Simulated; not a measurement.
Input (RI-MP2/def2-TZVPPD):
A basis named .json is the Basis Set Exchange file of that set.

Input:
```yaml
crystal:
  periodic: [false, false, false]
  atoms:
    - {symbol: Sb, position_ang: [0.03284022, 0.01666518, 1.10466504]}
    - {symbol: I, position_ang: [0.95642202, -1.83978264, -0.53275833]}
    - {symbol: I, position_ang: [-0.98802298, 1.82374634, -0.53022124]}
basis:
  gaussian:
    orbitals: def2-TZVPPD.json
    fitting: {mean_field: def2-universal-jkfit, correlation: def2-TZVPPD-RIFIT.json}
total_charge: 1
magnetization: {spin_polarized: false}
correlation: {method: mp2, electrons: outside_noble_gas}
```

Output:

```
Functional definition: HF
integrals: 0.17 GiB planned
654 factors; integrals over basis functions are off by at most 6.9e-1 eV
600 factors; integrals over basis functions are off by at most 5.5e-1 eV
mean field: 0.75 GiB planned
mean field evaluation 1: about -22648.5017 eV, gradient 2.1e1 eV
mean field evaluation 2: about -22649.3475 eV, gradient 2.1e1 eV
mean field evaluation 4: about -22650.3826 eV, gradient 1.2e0 eV
mean field evaluation 8: about -22650.4024 eV, gradient 1.9e-6 eV
mean field -22650.40242416 eV, -832.3869360935 hartree, gradient 1.9e-6 eV, S^2 0.000000; 0 other end points of the search recorded, 0 dependent functions left out
27 core orbitals not correlated
reference -22650.40242416 eV, -832.3869360935 hartree; 9, 9 occupied and 138, 138 virtual orbitals, 600 factors
second order -10.06193178 eV of doubles, -0.00000000 eV of singles
Total energy: -22660.46435594 eV, -832.7567052663 hartree
```
